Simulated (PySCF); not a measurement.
Screening by computed properties: pick the candidate that meets the target.

Species are written as SMILES; each is one conformer at its optimised geometry, gas phase, non-relativistic unless stated; the electronic structure was computed with PySCF and density fitting.

The conformers computed, where there is a choice (atom-mapped SMILES and torsion angles):
- `[CH2:1]=[CH:2][c:3]1[cH:4][n:5][n:6][c:7]([Cl:8])[n:9]1`: C1–C2–C3–C4 180°

The conformers of `CC1=C(F)C[C@@H]2C[C@H]12` aren't listed.

(1) Wanted: dipole moment above 2 D (wB97X-D/def2-SVPD) and HOMO energy above -8.3 eV (wB97X-D/def2-SVPD), at GFN2-xTB geometries. Which candidate meets both?
A. `Fc1ccccc1C#P`
B. `C=CC1=NC(Cl)=NN=C1`
C. `C=C1C[C@H](C)/C1=C\F`
D. `N#Cc1csc2cc[nH]c12`

(2) Wanted: static isotropic polarisability between 90 au and 110 au (wB97X-D/def2-SVPD) and lowest triplet excitation (Tamm–Dancoff) above 2.6 eV (TDA wB97X-D/def2-SVPD), at GFN2-xTB geometries. Which candidate meets both?
A. `Fc1ccccc1C#P`
B. `C=Cc1cnnc(Cl)n1`
C. `C=C1C[C@H](C)/C1=C\F`
D. `N#Cc1csc2cc[nH]c12`
E. `CC1=C(F)C[C@@H]2C[C@H]12`

Answers

(1) D. Computed values:
| species | dipole moment | HOMO energy |
| --- | --- | --- |
| C=C1C[C@H](C)/C1=C\F | 1.29 D | -8.33 eV |
| Fc1ccccc1C#P | 2.63 D | -8.54 eV |
| N#Cc1csc2cc[nH]c12 | 3.47 D | -8.21 eV |
| C=CC1=NC(Cl)=NN=C1 | 4.48 D | -9.14 eV |

(2) D. Computed values:
| species | static isotropic polarisability | lowest triplet excitation (Tamm–Dancoff) |
| --- | --- | --- |
| CC1=C(F)C[C@@H]2C[C@H]12 | 76.0 au | 4.31 eV |
| C=C1C[C@H](C)/C1=C\F | 84.3 au | 3.07 eV |
| C=Cc1cnnc(Cl)n1 | 95.0 au | 2.43 eV |
| N#Cc1csc2cc[nH]c12 | 108.5 au | 3.22 eV |
| Fc1ccccc1C#P | 112.3 au | 2.72 eV |

Timing: 5 timed runs behind this (TDDFT wB97X-D/def2-SVPD; inputs of 13 to 17 atoms) took 40 to 99 s of wall time each (median 59 s), on one thread of various AMD EPYC, Arm Neoverse and Intel Xeon processors (where recorded). Some hosts were shared with other jobs, which can slow a run.
